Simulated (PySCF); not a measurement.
# SMILES FC(F)/C=C\[C@@H]1CO1, C₅H₆F₂O

Geometry:
| atom | x (Å) | y (Å) | z (Å) |
| --- | --- | --- | --- |
| F1 | 1.825 | -0.601 | -1.239 |
| C2 | 1.669 | 0.408 | -0.330 |
| F3 | 2.917 | 0.885 | -0.096 |
| C4 | 1.072 | -0.121 | 0.938 |
| C5 | -0.225 | -0.230 | 1.196 |
| C6 | -1.364 | 0.154 | 0.334 |
| C7 | -1.526 | -0.376 | -1.033 |
| O8 | -1.168 | 0.951 | -0.799 |
| H9 | 1.081 | 1.201 | -0.812 |
| H10 | 1.803 | -0.456 | 1.660 |
| H11 | -0.532 | -0.646 | 2.146 |
| H12 | -2.276 | 0.376 | 0.883 |
| H13 | -0.750 | -1.008 | -1.449 |
| H14 | -2.525 | -0.535 | -1.421 |

Theory: GIAO CAM-B3LYP/def2-SVP magnetisability, rotational g tensor and spin-rotation constants, non-relativistic, gas phase (PySCF). Geometry: GFN2-xTB.

Question: Give the nuclear spin-rotation constants along the inertial axes (H = +C I·J) beside the isotropic shieldings.

Answer: Rotational constants 3.8222, 1.3664, 1.2036 GHz. A star marks the isotopologue with that one atom substituted, in its own axes.
| atom | isotope | Caa (kHz) | Cbb (kHz) | Ccc (kHz) | mean (kHz) | σ (ppm) |
| --- | --- | --- | --- | --- | --- | --- |
| F1 | 19F | 1.396 | 1.499 | 1.389 | 1.428 | 318.9 |
| F3 | 19F | 2.655 | 1.103 | 1.041 | 1.600 | 333.4 |
| H9 | 1H | -0.234 | -0.070 | 0.022 | -0.094 | 24.4 |
| H10 | 1H | -0.107 | -0.015 | -0.108 | -0.077 | 26.1 |
| H11 | 1H | -0.351 | 0.066 | -0.100 | -0.128 | 25.9 |
| H12 | 1H | -0.057 | -0.085 | -0.124 | -0.089 | 28.9 |
| H13 | 1H | -0.225 | -0.084 | -0.080 | -0.130 | 29.3 |
| H14 | 1H | 0.013 | -0.103 | -0.137 | -0.075 | 29.2 |
| C2 | 13C* | 1.016 | 0.368 | 0.318 | 0.567 | 83.9 |
| C4 | 13C* | 1.198 | 0.517 | 0.244 | 0.653 | 65.1 |
| C5 | 13C* | 1.211 | 0.549 | 0.230 | 0.663 | 61.1 |
| C6 | 13C* | 0.408 | 0.337 | 0.176 | 0.307 | 150.0 |
| C7 | 13C* | 0.464 | 0.306 | 0.200 | 0.323 | 147.4 |
| O8 | 17O* | -0.025 | -0.001 | -0.174 | -0.067 | 333.6 |

For the geometry as given, no vibrational averaging.

Run time: the PySCF run behind this (14 atoms in its input) took 24 s (wall time) on one thread of Arm Neoverse V1, with a peak memory of 0.77 GiB. The host was shared with other jobs.
